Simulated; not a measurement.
The gradient vanishes at this geometry of IrH4 (point group Td).

```xyz
5

Ir     0.0000     0.0001     0.0000
H      1.0811     0.0039    -1.3227
H      0.2552     1.3977     0.9482
H     -1.6072    -0.0101    -0.5784
H      0.2710    -1.3916     0.9529
```
Charge 0, spin multiplicity 6.

Minimum or saddle, according to r2SCAN/def2-TZVP with def2 ECPs, unrestricted?

Minimum. Harmonic wavenumbers (cm⁻¹): 463, 463, 464, 535, 535, 1738, 1738, 1739, 1819. At this level the state lies 101.5 kcal/mol above the end found at multiplicity 2. At this point <S²> = 8.75.  Spin–orbit coupling is left out, which matters for heavy atoms.
